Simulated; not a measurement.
Input (SVWN5/def2-TZVP):

Input:
```yaml
crystal:
  periodic: [false, false, false]
  atoms:
    - {symbol: Sn, position_ang: [-0.00000000, -0.00000000, -0.53882161]}
    - {symbol: S, position_ang: [0.00000000, 0.00000000, 1.68381755]}
basis:
  gaussian:
    orbitals: def2-TZVP
hamiltonian:
  xc: {name: SVWN5}
relax: {f_tol: 0.003, max_steps: 100}
```

End of the output:

```
mean field evaluation 32: about -16622.4643 eV, gradient 8.2e-6 eV
mean field -16622.46425561 eV, -610.8642942828 hartree, gradient 8.2e-6 eV, S^2 0.000000; 0 other end points of the search recorded, 0 dependent functions left out
the calculation of the forces begins
reference -16622.46428436 eV, -610.8642953394 hartree; 19, 19 occupied and 68, 68 virtual orbitals, 649 factors
relax step   3: F+E_penalty+E_count = -16622.46425561 eV  Δ(F+E_penalty+E_count) = -2.500e-4 eV  max|allowed force component| = 1.124e-3 eV/Å  Δτ_max = 0.0024 Å  (29 SCF iters, accepted)
integrals: 0.02 GiB planned
649 factors; their error is unknown
mean field: 0.18 GiB planned
mean field -16622.46425561 eV, -610.8642942828 hartree, gradient 7.7e-6 eV, S^2 0.000000; 1 other end points of the search recorded, 0 dependent functions left out
the calculation of the forces begins
reference -16622.46428436 eV, -610.8642953394 hartree; 19, 19 occupied and 68, 68 virtual orbitals, 649 factors
Total energy: -16622.46428436 eV, -610.8642953394 hartree
Atom 0 at    -0.000000     0.000000    -0.530398 Å, force     0.000000     0.000000     0.001124 eV/Å
Atom 1 at     0.000000    -0.000000     1.675394 Å, force    -0.000000    -0.000000    -0.001124 eV/Å
Dipole moment:    -0.000000     0.000000    -0.624412 e Å
```
